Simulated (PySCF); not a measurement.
## Steps of a relaxation of [Dy(COT)2]−

[Dy(COT)2]− (singlet in the valence; each metal's 4f electrons, 9 of them, lie in its core potential, out of spins and levels). PySCF 2.14.0, RKS BP86, Dy lcecp-1-SVP with ECP55, C def2-SVP, H def2-SVP; non-relativistic Hamiltonian with scalar-relativistic core potentials where named; density fitting; no spin-orbit coupling. Origin of the start: template. Columns: position (Å) and force (eV/Å). Energies are counted from the last step; some of the 10 steps are shown. Forces carry noise of the integration grid, about 0.01 to 0.03 eV/Å.

Run from Python with OMP_NUM_THREADS=8. Where DIIS fails, smearing, a level shift and second-order steps follow.
It took 4.5 min on 8 threads of Arm Neoverse V1, with other jobs on the host, from the converged density of the start.

```xyz
33
step 0  E = 0.905 eV
Dy    0.0000    0.0000    0.0000     0.00    0.00    0.00
C     1.7870    0.4788    1.7803     0.05    0.01    0.62
C     0.9250    1.6021    1.7803     0.02    0.04    0.62
C    -0.4788    1.7870    1.7803    -0.01    0.05    0.62
C    -1.6021    0.9250    1.7803    -0.04    0.02    0.62
C    -1.7870   -0.4788    1.7803    -0.05   -0.01    0.62
C    -0.9250   -1.6021    1.7803    -0.02   -0.04    0.62
C     0.4788   -1.7870    1.7803     0.01   -0.05    0.62
C     1.6021   -0.9250    1.7803     0.04   -0.02    0.62
H     2.8398    0.7609    1.8303     0.40    0.11   -0.24
H     1.4700    2.5461    1.8303     0.21    0.36   -0.24
H    -0.7609    2.8398    1.8303    -0.11    0.40   -0.24
H    -2.5461    1.4700    1.8303    -0.36    0.21   -0.24
H    -2.8398   -0.7609    1.8303    -0.40   -0.11   -0.24
H    -1.4700   -2.5461    1.8303    -0.21   -0.36   -0.24
H     0.7609   -2.8398    1.8303     0.11   -0.40   -0.24
H     2.5461   -1.4700    1.8303     0.36   -0.21   -0.24
C     1.7870   -0.4788   -1.7803     0.05   -0.01   -0.62
C     0.9250   -1.6021   -1.7803     0.02   -0.04   -0.62
C    -0.4788   -1.7870   -1.7803    -0.01   -0.05   -0.62
C    -1.6021   -0.9250   -1.7803    -0.04   -0.02   -0.62
C    -1.7870    0.4788   -1.7803    -0.05    0.01   -0.62
C    -0.9250    1.6021   -1.7803    -0.02    0.04   -0.62
C     0.4788    1.7870   -1.7803     0.01    0.05   -0.62
C     1.6021    0.9250   -1.7803     0.04    0.02   -0.62
H     2.8398   -0.7609   -1.8303     0.40   -0.11    0.24
H     1.4700   -2.5461   -1.8303     0.21   -0.36    0.24
H    -0.7609   -2.8398   -1.8303    -0.11   -0.40    0.24
H    -2.5461   -1.4700   -1.8303    -0.36   -0.21    0.24
H    -2.8398    0.7609   -1.8303    -0.40    0.11    0.24
H    -1.4700    2.5461   -1.8303    -0.21    0.36    0.24
H     0.7609    2.8398   -1.8303     0.11    0.40    0.24
H     2.5461    1.4700   -1.8303     0.36    0.21    0.24
```

```xyz
33
step 3  E = 0.081 eV
Dy    0.0000    0.0000    0.0000     0.00    0.00    0.00
C     1.8050    0.4846    1.8912     0.08    0.02    0.08
C     0.9336    1.6190    1.8912     0.04    0.07    0.08
C    -0.4846    1.8050    1.8912    -0.02    0.08    0.08
C    -1.6190    0.9336    1.8912    -0.07    0.04    0.08
C    -1.8050   -0.4846    1.8912    -0.08   -0.02    0.08
C    -0.9336   -1.6190    1.8912    -0.04   -0.07    0.08
C     0.4846   -1.8050    1.8912     0.02   -0.08    0.08
C     1.6190   -0.9336    1.8912     0.07   -0.04    0.08
H     2.8710    0.7705    1.7715    -0.20   -0.05    0.03
H     1.4853    2.5750    1.7715    -0.11   -0.18    0.03
H    -0.7705    2.8710    1.7715     0.05   -0.20    0.03
H    -2.5750    1.4853    1.7715     0.18   -0.11    0.03
H    -2.8710   -0.7705    1.7715     0.20    0.05    0.03
H    -1.4853   -2.5750    1.7715     0.11    0.18    0.03
H     0.7705   -2.8710    1.7715    -0.05    0.20    0.03
H     2.5750   -1.4853    1.7715    -0.18    0.11    0.03
C     1.8050   -0.4846   -1.8912     0.08   -0.02   -0.08
C     0.9336   -1.6190   -1.8912     0.04   -0.07   -0.08
C    -0.4846   -1.8050   -1.8912    -0.02   -0.08   -0.08
C    -1.6190   -0.9336   -1.8912    -0.07   -0.04   -0.08
C    -1.8050    0.4846   -1.8912    -0.08    0.02   -0.08
C    -0.9336    1.6190   -1.8912    -0.04    0.07   -0.08
C     0.4846    1.8050   -1.8912     0.02    0.08   -0.08
C     1.6190    0.9336   -1.8912     0.07    0.04   -0.08
H     2.8710   -0.7705   -1.7715    -0.20    0.05   -0.03
H     1.4853   -2.5750   -1.7715    -0.11    0.18   -0.03
H    -0.7705   -2.8710   -1.7715     0.05    0.20   -0.03
H    -2.5750   -1.4853   -1.7715     0.18    0.11   -0.03
H    -2.8710    0.7705   -1.7715     0.20   -0.05   -0.03
H    -1.4853    2.5750   -1.7715     0.11   -0.18   -0.03
H     0.7705    2.8710   -1.7715    -0.05   -0.20   -0.03
H     2.5750    1.4853   -1.7715    -0.18   -0.11   -0.03
```

```xyz
33
step 6  E = 0.009 eV
Dy    0.0000    0.0000    0.0000     0.00    0.00    0.00
C     1.7971    0.4829    1.9495    -0.02   -0.01   -0.01
C     0.9293    1.6122    1.9495    -0.01   -0.02   -0.01
C    -0.4829    1.7971    1.9495     0.01   -0.02   -0.01
C    -1.6122    0.9293    1.9495     0.02   -0.01   -0.01
C    -1.7971   -0.4829    1.9495     0.02    0.01   -0.01
C    -0.9293   -1.6122    1.9495     0.01    0.02   -0.01
C     0.4829   -1.7971    1.9495    -0.01    0.02   -0.01
C     1.6122   -0.9293    1.9495    -0.02    0.01   -0.01
H     2.8544    0.7670    1.8250     0.07    0.02    0.02
H     1.4761    2.5607    1.8250     0.04    0.06    0.03
H    -0.7670    2.8544    1.8250    -0.02    0.07    0.02
H    -2.5607    1.4761    1.8250    -0.06    0.04    0.03
H    -2.8544   -0.7670    1.8250    -0.07   -0.02    0.02
H    -1.4761   -2.5607    1.8250    -0.04   -0.06    0.03
H     0.7670   -2.8544    1.8250     0.02   -0.07    0.02
H     2.5607   -1.4761    1.8250     0.06   -0.04    0.03
C     1.7971   -0.4829   -1.9495    -0.02    0.01    0.01
C     0.9293   -1.6122   -1.9495    -0.01    0.02    0.01
C    -0.4829   -1.7971   -1.9495     0.01    0.02    0.01
C    -1.6122   -0.9293   -1.9495     0.02    0.01    0.01
C    -1.7971    0.4829   -1.9495     0.02   -0.01    0.01
C    -0.9293    1.6122   -1.9495     0.01   -0.02    0.01
C     0.4829    1.7971   -1.9495    -0.01   -0.02    0.01
C     1.6122    0.9293   -1.9495    -0.02   -0.01    0.01
H     2.8544   -0.7670   -1.8250     0.07   -0.02   -0.02
H     1.4761   -2.5607   -1.8250     0.04   -0.06   -0.03
H    -0.7670   -2.8544   -1.8250    -0.02   -0.07   -0.02
H    -2.5607   -1.4761   -1.8250    -0.06   -0.04   -0.03
H    -2.8544    0.7670   -1.8250    -0.07    0.02   -0.02
H    -1.4761    2.5607   -1.8250    -0.04    0.06   -0.03
H     0.7670    2.8544   -1.8250     0.02    0.07   -0.02
H     2.5607    1.4761   -1.8250     0.06    0.04   -0.03
```

Problem. Where does the relaxation end?

Solution. It converges at step 9 in D8:
```xyz
33
step 9  E = 0
Dy    0.0000    0.0000    0.0000
C     1.7980    0.4835    1.9631
C     0.9295    1.6133    1.9631
C    -0.4835    1.7980    1.9631
C    -1.6133    0.9295    1.9631
C    -1.7980   -0.4835    1.9631
C    -0.9295   -1.6133    1.9631
C     0.4835   -1.7980    1.9631
C     1.6133   -0.9295    1.9631
H     2.8594    0.7688    1.8603
H     1.4782    2.5655    1.8603
H    -0.7688    2.8594    1.8603
H    -2.5655    1.4782    1.8603
H    -2.8594   -0.7688    1.8603
H    -1.4782   -2.5655    1.8603
H     0.7688   -2.8594    1.8603
H     2.5655   -1.4782    1.8603
C     1.7980   -0.4835   -1.9631
C     0.9295   -1.6133   -1.9631
C    -0.4835   -1.7980   -1.9631
C    -1.6133   -0.9295   -1.9631
C    -1.7980    0.4835   -1.9631
C    -0.9295    1.6133   -1.9631
C     0.4835    1.7980   -1.9631
C     1.6133    0.9295   -1.9631
H     2.8594   -0.7688   -1.8603
H     1.4782   -2.5655   -1.8603
H    -0.7688   -2.8594   -1.8603
H    -2.5655   -1.4782   -1.8603
H    -2.8594    0.7688   -1.8603
H    -1.4782    2.5655   -1.8603
H     0.7688    2.8594   -1.8603
H     2.5655    1.4782   -1.8603
```

Problem. How did the contacts change?

Solution. 
```tsv
contact	start (Å)	end (Å)
Dy1–C2 (COT)	2.567	2.706
Dy1–C18 (COT)	2.567	2.706
Dy1–C3 (COT)	2.567	2.706
Dy1–C19 (COT)	2.567	2.706
```


No frequency check is given that shows the relaxed geometry to be a minimum. An lcecp potential fixes the number of 4f electrons, so in runs with it no electron can move into or out of that shell.
